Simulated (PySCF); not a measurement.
H₃AlO₃, singlet, at a GFN2-xTB geometry (such geometries of metal compounds can be far from the true shape); CASSCF(10,8)/6-31G run with PySCF.

Starting point, a job that works:

PySCF was given this input:
```python
from pyscf import gto, scf, mcscf
import numpy

mol = gto.M(
    atom='''
Al   -0.00000000   -0.00000000   -0.00000000
O    -1.09035774   -1.24806462    0.08190014
H    -1.93768983   -1.43260075   -0.29853399
O    -0.32826587    1.32818670   -0.93883680
H     0.11603661    2.13910912   -1.14317847
O     1.41862361   -0.08012208    0.85693665
H     1.82165322   -0.70650837    1.44171246
''',
    basis='6-31g',
    verbose=4,
)

mf = scf.RHF(mol)
mf.kernel()
mc = mcscf.CASSCF(mf, 8, 10)
mc.fix_spin_(ss=0.0)
mc.kernel()
occ = numpy.linalg.eigvalsh(mc.fcisolver.make_rdm1(mc.ci, mc.ncas, mc.nelecas))[::-1]
ss = mc.fcisolver.spin_square(mc.ci, mc.ncas, mc.nelecas)[0]
print('natural occupations', occ.round(4), ' <S^2>', round(ss, 4))
```

It converges to -468.39278 Eh.

Edit:
```diff
 mf.kernel()
-mc = mcscf.CASSCF(mf, 8, 10)
+mc = mcscf.CASSCF(mf, 8, 11)
 mc.fix_spin_(ss=0.0)
```

Q: Predict the outcome of the edited job.

A: The active electrons leave an odd number for the core. The run stops with an error: `AssertionError`.

Edit:
```diff
 mf.kernel()
-mc = mcscf.CASSCF(mf, 8, 10)
+mc = mcscf.CASSCF(mf, 10, 8)
 mc.fix_spin_(ss=0.0)
```

Q: What does the program do after this edit?

A: The numbers of orbitals and electrons are swapped; PySCF takes orbitals first. The run doesn't converge: `1-step CASSCF not converged,  50 macro (891 JK 181 micro) steps`.
